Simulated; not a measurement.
All-electron atom: Fr2+ in [Xe] 4f14 5d9.5 6s2 6p5 5f0.5 (fractional occupations, a model configuration).

Method: scalar-relativistic Kohn-Sham, PBE, spin-polarised, spherical densities, finite nucleus; open shells are filled with parallel spins first (spin-orbit coupling, left out, can overturn this in heavy ions); Fermi nuclear charge, rms radius 5.6951 fm; computed with a radial shooting solver on a logarithmic mesh with Libxc functionals.

Energy parts (hartree):
total: -24246.2155
kinetic: 27890.2139
electron-nucleus: -60821.4488
Hartree: 9112.0676
exchange-correlation: -427.0480

Orbitals (lengths in bohr, moments of r in powers of bohr; <r^-3> diverges for s and p1/2; r(max) is where P^2 peaks):
| orbital | occ. | eigenvalue (hartree) | <r^-3> | <r^4> | r(max) |
|---|---|---|---|---|---|
| 1s up | 1 | -3723.793 | - | 2.625e-07 | 0.008955 |
| 1s down | 1 | -3723.792 | - | 2.625e-07 | 0.008955 |
| 2s up | 1 | -681.9283 | - | 0.00003691 | 0.05254 |
| 2s down | 1 | -681.9250 | - | 0.00003691 | 0.05254 |
| 2p up | 3 | -576.8483 | 37590 | 0.00003194 | 0.04426 |
| 2p down | 3 | -576.8451 | 37590 | 0.00003194 | 0.04426 |
| 3s up | 1 | -168.7872 | - | 0.001310 | 0.1483 |
| 3s down | 1 | -168.7848 | - | 0.001310 | 0.1483 |
| 3p up | 3 | -139.1548 | 8921 | 0.001506 | 0.1497 |
| 3p down | 3 | -139.1522 | 8921 | 0.001506 | 0.1497 |
| 3d up | 5 | -111.1481 | 1039 | 0.001158 | 0.1221 |
| 3d down | 5 | -111.1448 | 1039 | 0.001158 | 0.1221 |
| 4s up | 1 | -41.40163 | - | 0.02745 | 0.3316 |
| 4s down | 1 | -41.39749 | - | 0.02745 | 0.3317 |
| 4p up | 3 | -31.69686 | 2271 | 0.03735 | 0.3519 |
| 4p down | 3 | -31.69293 | 2271 | 0.03735 | 0.3519 |
| 4d up | 5 | -21.16053 | 237.8 | 0.04832 | 0.3561 |
| 4d down | 5 | -21.15603 | 237.8 | 0.04829 | 0.3561 |
| 4f up | 7 | -9.72317 | 51.12 | 0.06406 | 0.3142 |
| 4f down | 7 | -9.71791 | 51.13 | 0.06393 | 0.3142 |
| 5s up | 1 | -8.87724 | - | 0.5559 | 0.7038 |
| 5s down | 1 | -8.85841 | - | 0.5549 | 0.7035 |
| 5p up | 3 | -6.00380 | 487.5 | 0.9310 | 0.7818 |
| 5p down | 3 | -5.98213 | 488.3 | 0.9282 | 0.7816 |
| 5d up | 5 | -2.82857 | 38.92 | 2.241 | 0.9041 |
| 5d down | 4.5 | -2.80293 | 39.06 | 2.223 | 0.9036 |
| 5f up | 0.5 | -0.30798 | 1.611 | 152.2 | 1.586 |
| 5f down | 0 | -0.27611 | 1.560 | 173.1 | 1.576 |
| 6s up | 1 | -1.68399 | - | 15.63 | 1.561 |
| 6s down | 1 | -1.64626 | - | 15.65 | 1.558 |
| 6p up | 3 | -1.04274 | 70.91 | 37.03 | 1.879 |
| 6p down | 2 | -1.00450 | 70.55 | 37.97 | 1.878 |
| 6d up | 0 | -0.44218 | 3.247 | 224.8 | 2.723 |
| 6d down | 0 | -0.41442 | 3.066 | 235.2 | 2.771 |
| 7s up | 0 | -0.46985 | - | 455.5 | 3.697 |
| 7s down | 0 | -0.44872 | - | 450.3 | 3.711 |
| 7p up | 0 | -0.33124 | 12.29 | 1119 | 4.671 |

The highest occupied level is 5f up at -8.380 eV. The configuration is held as typed, so some empty levels lie below it. The spin density at the nucleus is -10.679 e/bohr^3 (1s -0.899, 2s -0.943, 3s 0.090, 4s 1.650, 5s -6.102, 6s -4.476). Spin moment in Bohr magnetons: 2. The density falls to 0.001 e/bohr^3 at r = 4.04 bohr. Summed over all electrons, <r^2> = 59.30 bohr^2, which gives a Langevin (diamagnetic) susceptibility term of -47 x 10^-6 cm^3/mol.

Run time: the run behind this took 0.45 s of wall time on one thread (processor not recorded).
